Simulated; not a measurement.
Values are calculated unless marked as measured or tabulated.
All-electron atom: Rf in [Rn] 5f14 7s2 6d(up 1.25, down 0.75) (fractional occupations, a model configuration).

Code: a radial shooting solver on a logarithmic mesh with Libxc functionals. Model: scalar-relativistic Kohn-Sham, SCAN, spin-polarised, spherical densities, finite nucleus; meta-GGA in the generalised Kohn-Sham scheme; Fermi nuclear charge, rms radius 5.95 fm (estimated from 0.836 A^(1/3) + 0.57 fm).

Energy parts (hartree):
part                        energy
total                  -38466.5728
kinetic                 48114.7445
electron-nucleus      -100021.5153
Hartree                 14034.0997
exchange-correlation     -593.9017

Orbitals (lengths in bohr, moments of r in powers of bohr; <r^-3> diverges for s and p1/2):
1s down: occ. 1; eigenvalue (hartree) -5799.115; <1/r> 156.3; <r^2> 0.0001811
1s up: occ. 1; eigenvalue (hartree) -5799.115; <1/r> 156.3; <r^2> 0.0001811
2s up: occ. 1; eigenvalue (hartree) -1141.127; <1/r> 36.96; <r^2> 0.002658
2s down: occ. 1; eigenvalue (hartree) -1141.127; <1/r> 36.96; <r^2> 0.002658
2p up: occ. 3; eigenvalue (hartree) -898.9515; <1/r> 28.36; <r^-3> 81730; <r^2> 0.002576
2p down: occ. 3; eigenvalue (hartree) -898.9513; <1/r> 28.36; <r^-3> 81730; <r^2> 0.002576
3s up: occ. 1; eigenvalue (hartree) -299.6934; <1/r> 13.41; <r^2> 0.01711
3s down: occ. 1; eigenvalue (hartree) -299.6934; <1/r> 13.41; <r^2> 0.01711
3p up: occ. 3; eigenvalue (hartree) -234.0743; <1/r> 11.05; <r^-3> 20850; <r^2> 0.01948
3p down: occ. 3; eigenvalue (hartree) -234.0742; <1/r> 11.05; <r^-3> 20850; <r^2> 0.01948
3d up: occ. 5; eigenvalue (hartree) -187.6116; <1/r> 10.07; <r^-3> 2026; <r^2> 0.01647
3d down: occ. 5; eigenvalue (hartree) -187.6115; <1/r> 10.07; <r^-3> 2026; <r^2> 0.01647
4s up: occ. 1; eigenvalue (hartree) -82.01787; <1/r> 5.870; <r^2> 0.07709
4s down: occ. 1; eigenvalue (hartree) -82.01764; <1/r> 5.870; <r^2> 0.07709
4p up: occ. 3; eigenvalue (hartree) -60.66034; <1/r> 4.970; <r^-3> 5843; <r^2> 0.09365
4p down: occ. 3; eigenvalue (hartree) -60.66018; <1/r> 4.970; <r^-3> 5843; <r^2> 0.09365
4d up: occ. 5; eigenvalue (hartree) -42.86730; <1/r> 4.469; <r^-3> 530.4; <r^2> 0.1012
4d down: occ. 5; eigenvalue (hartree) -42.86710; <1/r> 4.469; <r^-3> 530.4; <r^2> 0.1012
4f up: occ. 7; eigenvalue (hartree) -25.39621; <1/r> 4.122; <r^-3> 123.2; <r^2> 0.09414
4f down: occ. 7; eigenvalue (hartree) -25.39602; <1/r> 4.122; <r^-3> 123.2; <r^2> 0.09414
5s up: occ. 1; eigenvalue (hartree) -19.44231; <1/r> 2.731; <r^2> 0.3093
5s down: occ. 1; eigenvalue (hartree) -19.44156; <1/r> 2.731; <r^2> 0.3094
5p up: occ. 3; eigenvalue (hartree) -12.53981; <1/r> 2.300; <r^-3> 1548; <r^2> 0.4026
5p down: occ. 3; eigenvalue (hartree) -12.53929; <1/r> 2.300; <r^-3> 1548; <r^2> 0.4026
5d up: occ. 5; eigenvalue (hartree) -6.30719; <1/r> 1.946; <r^-3> 120.7; <r^2> 0.5344
5d down: occ. 5; eigenvalue (hartree) -6.30681; <1/r> 1.946; <r^-3> 120.7; <r^2> 0.5344
6s up: occ. 1; eigenvalue (hartree) -2.80522; <1/r> 1.160; <r^2> 1.482
6s down: occ. 1; eigenvalue (hartree) -2.80231; <1/r> 1.161; <r^2> 1.479
6p up: occ. 3; eigenvalue (hartree) -1.23405; <1/r> 0.8729; <r^-3> 225.7; <r^2> 2.466
6p down: occ. 3; eigenvalue (hartree) -1.22736; <1/r> 0.8751; <r^-3> 227.1; <r^2> 2.450
5f up: occ. 7; eigenvalue (hartree) -0.63916; <1/r> 1.408; <r^-3> 16.41; <r^2> 1.073
5f down: occ. 7; eigenvalue (hartree) -0.63748; <1/r> 1.409; <r^-3> 16.43; <r^2> 1.069
7s up: occ. 1; eigenvalue (hartree) -0.22983; <1/r> 0.3907; <r^2> 11.88
7s down: occ. 1; eigenvalue (hartree) -0.21397; <1/r> 0.3852; <r^2> 12.27
6d up: occ. 1.25; eigenvalue (hartree) -0.08654; <1/r> 0.4824; <r^-3> 5.960; <r^2> 9.111
6d down: occ. 0.75; eigenvalue (hartree) -0.07486; <1/r> 0.4780; <r^-3> 5.890; <r^2> 9.492

The highest occupied level is 6d down at -2.037 eV. Spin moment in Bohr magnetons: 0.5. The density falls to 0.001 e/bohr^3 at r = 4.95 bohr.

Cost: the calculation behind this needed 0.5 s of wall time on one thread (processor not recorded).
